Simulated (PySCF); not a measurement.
Choosing a molecule for a target property.

All species are isolated and taken at one optimised geometry, non-relativistic unless stated; the electronic structure was computed with PySCF and density fitting.

The conformers computed, where there is a choice (atom-mapped SMILES and torsion angles):
- `[CH3:1][C:2](=[O:3])[N:4]([CH3:5])[SiH2:6][CH2:7][C:8]#[N:9]`: C1–C2–N4–C5 1°, C2–N4–Si6–C7 -67°, N4–Si6–C7–C8 -18°
- `[CH3:1][Si:2]([CH3:3])([Cl:4])[Si:5]([CH3:6])([CH3:7])[Cl:8]`: C1–Si2–Si5–C6 -56°
- `[CH3:1][SiH2:2][Si@H:3]([SiH2:4][Cl:5])[SiH2:6][CH:7]=[O:8]`: C1–Si2–Si3–Si4 -51°, Si2–Si3–Si4–Cl5 65°, Si2–Si3–Si6–C7 113°, Si3–Si6–C7–O8 7°
- `[CH3:1]/[CH:2]=[CH:3]\[CH2:4][SiH2:5][SiH2:6][NH:7][CH3:8]`: C2–C3–C4–Si5 -96°, C3–C4–Si5–Si6 61°, C4–Si5–Si6–N7 -176°, Si5–Si6–N7–C8 -57°
- `[CH3:1][CH2:2][CH2:3][C:4](=[O:5])/[C:6]([Cl:7])=[CH:8]\[SiH2:9][CH3:10]`: C1–C2–C3–C4 63°, C2–C3–C4–O5 -101°, C3–C4–C6–Cl7 5°, C6–C8–Si9–C10 178°
- `[CH2:1]=[C:2]([CH3:3])[SiH2:4][CH2:5][N:6]([CH3:7])[SiH3:8]`: C1–C2–Si4–C5 115°, C2–Si4–C5–N6 -62°, Si4–C5–N6–C7 74°

Problem. Wanted: HOMO–LUMO gap between 5.5 eV and 6 eV (PBE0/pcSseg-1) and dipole moment below 1.4 D (PBE0/pcSseg-1), at GFN2-xTB geometries. Which candidate meets both?
A. `C[SiH2][Si@H]([SiH2]Cl)[SiH2]C=O`
B. `C=C(C)[SiH2]CN(C)[SiH3]`
C. `C/C=C\C[SiH2][SiH2]NC`
D. `CC(=O)N(C)[SiH2]CC#N`
E. `Cl[Si]([Si](Cl)(C)C)(C)C`
F. `C(CC)C(=O)/C(Cl)=C\[SiH2]C`

Solution. B. Computed values:
| species | HOMO–LUMO gap | dipole moment |
| --- | --- | --- |
| C(CC)C(=O)/C(Cl)=C\[SiH2]C | 5.34 eV | 1.58 D |
| C[SiH2][Si@H]([SiH2]Cl)[SiH2]C=O | 5.60 eV | 3.69 D |
| C=C(C)[SiH2]CN(C)[SiH3] | 5.75 eV | 1.22 D |
| C/C=C\C[SiH2][SiH2]NC | 6.40 eV | 1.00 D |
| Cl[Si]([Si](Cl)(C)C)(C)C | 7.48 eV | 0.00 D |
| CC(=O)N(C)[SiH2]CC#N | 7.74 eV | 3.08 D |

Run times: 6 timed runs behind this (PBE0/pcSseg-1 NMR shielding; inputs of 19 to 23 atoms) needed 49 s to 2.7 min of wall time each (median 97 s), on one thread of various AMD EPYC, Arm Neoverse and Intel Xeon processors (where recorded). Some hosts were shared with other jobs, which can slow a run.
